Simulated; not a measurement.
**Nudged elastic band run: GeH4OSSn**

input.yaml

```yaml
crystal:
  periodic: [false, false, false]
  atoms:
    - { symbol: O, position_ang: [-0.061928, -0.367191, 1.097607] }
    - { symbol: Ge, position_ang: [0.673895, 1.149556, 0.583396] }
    - { symbol: S, position_ang: [0.258316, 0.790788, -1.610723] }
    - { symbol: Sn, position_ang: [-0.669499, -1.202761, -0.58597] }
    - { symbol: H, position_ang: [2.169883, 1.210068, 0.899422] }
    - { symbol: H, position_ang: [-0.06543, 2.372431, 1.131259] }
    - { symbol: H, position_ang: [0.14934, -2.656596, -0.915661] }
    - { symbol: H, position_ang: [-2.362278, -1.353395, -0.655131] }
basis:
  gaussian: { orbitals: def2-mTZVP }
hamiltonian:
  xc: hf
neb:
  order_check: false
  images: 7
  f_tol: 0.05
  max_iterations: 59
  final_atoms:
    - { symbol: O, position_ang: [0.10279873, -0.21323097, 1.407793] }
    - { symbol: Ge, position_ang: [1.60244633, 0.23209232, 2.20365846] }
    - { symbol: S, position_ang: [-0.43112351, 1.39628245, -1.71108742] }
    - { symbol: Sn, position_ang: [-0.54751728, -0.61495556, -0.38541849] }
    - { symbol: H, position_ang: [2.57662221, 0.03982373, 0.93311451] }
    - { symbol: H, position_ang: [-1.53269495, 1.96185355, -1.20334017] }
    - { symbol: H, position_ang: [0.48749252, -1.75746436, -1.10310178] }
    - { symbol: H, position_ang: [-2.16572505, -1.10150115, -0.19741912] }
  initial_path:
    images:
      - { positions_ang: [[-0.061928, -0.367191, 1.097607], [0.673895, 1.149556, 0.583396], [0.258316, 0.790788, -1.610723], [-0.669499, -1.202761, -0.58597], [2.169883, 1.210068, 0.899422], [-0.06543, 2.372431, 1.131259], [0.14934, -2.656596, -0.915661], [-2.362278, -1.353395, -0.655131]] }
      - { positions_ang: [[-0.03239885, -0.44269844, 1.15490697], [0.66094664, 1.11602976, 0.67033776], [0.20287668, 0.85371529, -1.51513073], [-0.65375898, -1.17441473, -0.55976525], [2.16846641, 1.17746609, 0.94863928], [-0.06501811, 2.32538326, 0.84155945], [0.17994274, -2.59422739, -0.98253651], [-2.36875754, -1.31835383, -0.61381196]] }
      - { positions_ang: [[-0.0028697, -0.51820588, 1.21220695], [0.64799829, 1.08250352, 0.75727951], [0.14743736, 0.91664257, -1.41953846], [-0.63801895, -1.14606846, -0.5335605], [2.16704982, 1.14486417, 0.99785655], [-0.06460623, 2.27833553, 0.55185989], [0.21054548, -2.53185879, -1.04941202], [-2.37523708, -1.28331266, -0.57249293]] }
      - { positions_ang: [[0.02665945, -0.59371332, 1.26950692], [0.63504993, 1.04897729, 0.84422127], [0.09199805, 0.97956986, -1.32394618], [-0.62227893, -1.1177222, -0.50735576], [2.16563323, 1.11226226, 1.04707383], [-0.06419434, 2.23128779, 0.26216034], [0.24114822, -2.46949018, -1.11628752], [-2.38171662, -1.24827149, -0.53117389]] }
      - { positions_ang: [[0.05618861, -0.66922076, 1.32680689], [0.62210158, 1.01545105, 0.93116303], [0.03655873, 1.04249714, -1.22835391], [-0.6065389, -1.08937593, -0.48115101], [2.16421665, 1.07966035, 1.09629111], [-0.06378245, 2.18424005, -0.02753922], [0.27175096, -2.40712157, -1.18316303], [-2.38819616, -1.21323033, -0.48985485]] }
      - { positions_ang: [[0.06784114, -0.55522331, 1.34705342], [0.86718776, 0.81961137, 1.24928688], [-0.08036183, 1.13094347, -1.34903729], [-0.5917835, -0.97077084, -0.45721788], [2.26731804, 0.81970119, 1.05549696], [-0.43101058, 2.12864343, -0.32148945], [0.32568635, -2.24470727, -1.16314772], [-2.33257838, -1.18529803, -0.41674592]] }
      - { positions_ang: [[0.07949367, -0.44122587, 1.36729995], [1.11227395, 0.62377168, 1.56741074], [-0.19728239, 1.21938979, -1.46972066], [-0.57702809, -0.85216574, -0.43328475], [2.37041943, 0.55974204, 1.01470281], [-0.7982387, 2.0730468, -0.61543969], [0.37962174, -2.08229297, -1.14313241], [-2.27696061, -1.15736574, -0.34363699]] }
      - { positions_ang: [[0.0911462, -0.32722842, 1.38754647], [1.35736014, 0.427932, 1.8855346], [-0.31420295, 1.30783612, -1.59040404], [-0.56227268, -0.73356065, -0.40935162], [2.47352082, 0.29978288, 0.97390866], [-1.16546683, 2.01745018, -0.90938993], [0.43355713, -1.91987867, -1.1231171], [-2.22134283, -1.12943344, -0.27052805]] }
      - { positions_ang: [[0.10279873, -0.21323097, 1.407793], [1.60244633, 0.23209232, 2.20365846], [-0.43112351, 1.39628245, -1.71108742], [-0.54751728, -0.61495556, -0.38541849], [2.57662221, 0.03982373, 0.93311451], [-1.53269495, 1.96185355, -1.20334017], [0.48749252, -1.75746436, -1.10310178], [-2.16572505, -1.10150115, -0.19741912]] }
```

Run as:

```bash
$ dft run input.yaml --threads 2 --pin off --max-ram 3072MiB --backend cpu --events-out ev --progress --plain --runs-dir out
```

Output, in part (warnings, iteration lines, the closing report on the highest movable image, with atoms numbered from 0):

```
NEB end point (image 0): max|allowed force component| = 1.946e-2 eV/Å (the criterion of neb.relax_end_points is 1.000e-2)
NEB end point (image 8): max|allowed force component| = 1.887e-2 eV/Å (the criterion of neb.relax_end_points is 1.000e-2)
NEB iter   1: max|band force component| = 1.378e1 eV/Å  barrier→ = 4.2467 eV  barrier← = 3.3571 eV  Δτ_max = 0.2000 Å  (383 SCF iters)
NEB iter   2: max|band force component| = 4.754e0 eV/Å  barrier→ = 3.5154 eV  barrier← = 2.6258 eV  Δτ_max = 0.2000 Å  (274 SCF iters)
NEB iter   3: max|band force component| = 3.800e0 eV/Å  barrier→ = 3.0079 eV  barrier← = 2.1184 eV  Δτ_max = 0.2000 Å  (275 SCF iters)
NEB iter   4: max|band force component| = 1.534e0 eV/Å  barrier→ = 3.2329 eV  barrier← = 2.3433 eV  Δτ_max = 0.1991 Å  (276 SCF iters)
NEB iter   5: max|band force component| = 2.958e0 eV/Å  barrier→ = 3.0989 eV  barrier← = 2.2094 eV  Δτ_max = 0.1019 Å  (277 SCF iters)
NEB iter   6: max|band force component| = 1.160e0 eV/Å  barrier→ = 2.8370 eV  barrier← = 1.9474 eV  Δτ_max = 0.1500 Å  (276 SCF iters)
NEB iter   7: max|band force component| = 8.058e-1 eV/Å  barrier→ = 2.7622 eV  barrier← = 1.8726 eV  Δτ_max = 0.1046 Å  (278 SCF iters)
NEB iter   8: max|band force component| = 1.795e0 eV/Å  barrier→ = 2.5346 eV  barrier← = 1.6451 eV  CI = image 3  Δτ_max = 0.1799 Å  (269 SCF iters)
NEB iter   9: max|band force component| = 5.916e-1 eV/Å  barrier→ = 3.0585 eV  barrier← = 2.1689 eV  CI = image 3  Δτ_max = 0.0733 Å  (272 SCF iters)
NEB iter  10: max|band force component| = 4.720e-1 eV/Å  barrier→ = 3.0473 eV  barrier← = 2.1577 eV  CI = image 3  Δτ_max = 0.1177 Å  (278 SCF iters)
NEB iter  11: max|band force component| = 3.117e-1 eV/Å  barrier→ = 3.0330 eV  barrier← = 2.1434 eV  CI = image 3  Δτ_max = 0.0758 Å  (276 SCF iters)
NEB iter  12: max|band force component| = 2.505e-1 eV/Å  barrier→ = 3.0280 eV  barrier← = 2.1384 eV  CI = image 3  Δτ_max = 0.1975 Å  (273 SCF iters)
NEB iter  13: max|band force component| = 3.417e-1 eV/Å  barrier→ = 3.0249 eV  barrier← = 2.1353 eV  CI = image 3  Δτ_max = 0.1003 Å  (271 SCF iters)
NEB iter  14: max|band force component| = 1.343e-1 eV/Å  barrier→ = 3.0234 eV  barrier← = 2.1339 eV  CI = image 3  Δτ_max = 0.0671 Å  (270 SCF iters)
NEB iter  15: max|band force component| = 7.394e-2 eV/Å  barrier→ = 3.0233 eV  barrier← = 2.1337 eV  CI = image 3  Δτ_max = 0.0223 Å  (233 SCF iters)
NEB iter  16: max|band force component| = 3.720e-2 eV/Å  barrier→ = 3.0232 eV  barrier← = 2.1337 eV  CI = image 3  Δτ_max = 0.0000 Å  (492 SCF iters)
Total energy: -75196.19373153 eV, -2763.4091498229 hartree
Atom 0 at     0.134725    -0.517768     1.170981 Å, force     0.003571    -0.000160     0.009008 eV/Å
Atom 1 at     0.710201     1.128516     1.137402 Å, force    -0.000562    -0.001302     0.005779 eV/Å
Atom 2 at     0.058227     1.042395    -1.547465 Å, force    -0.001496     0.001202    -0.006736 eV/Å
Atom 3 at    -0.654203    -1.035606    -0.578019 Å, force    -0.008002    -0.004103    -0.008016 eV/Å
Atom 4 at     2.247502     1.090483     1.286456 Å, force     0.005206    -0.001740     0.001379 eV/Å
Atom 5 at    -0.198919     1.910381     0.026991 Å, force    -0.003186     0.006204    -0.002535 eV/Å
Atom 6 at     0.128306    -2.428435    -1.165046 Å, force    -0.000803     0.000937     0.001964 eV/Å
Atom 7 at    -2.333540    -1.247066    -0.387101 Å, force     0.005272    -0.001038    -0.000842 eV/Å
Dipole moment:    -0.067095    -0.139724     0.354778 e Å
```

It converged. Neighbouring images differ by up to 1.5 eV, so the band resolves the path poorly. A vibrational analysis at the climbing image gives one clearly imaginary mode, 1517i cm⁻¹: a first-order saddle point. The orbitals stay closed-shell, which can raise the energy where a bond breaks towards radicals; this wasn't checked here.

Final band (atoms are numbered from 1 in the order of the input):

```
image  path coordinate (Å)  energy (eV)  Ge2–S3 (Å)  Ge2–H6 (Å)  S3–H6 (Å)
    0                 0.00         0.00        2.26        1.53       3.18
    1                 0.58         0.20        2.28        1.52       2.88
    2                 1.15         1.48        2.46        1.50       2.34
    3                 1.73         3.02        2.76        1.63       1.82
    4                 2.41         1.53        3.24        2.37       1.36
    5                 3.10         1.13        3.91        3.20       1.34
    6                 3.78         0.96        4.33        4.00       1.34
    7                 4.47         0.91        4.41        4.54       1.34
    8                 5.15         0.89        4.56        4.94       1.34
```

The run took 6.5 min on 2 threads of Arm Neoverse V1, on a shared host, peak memory 0.38 GiB.
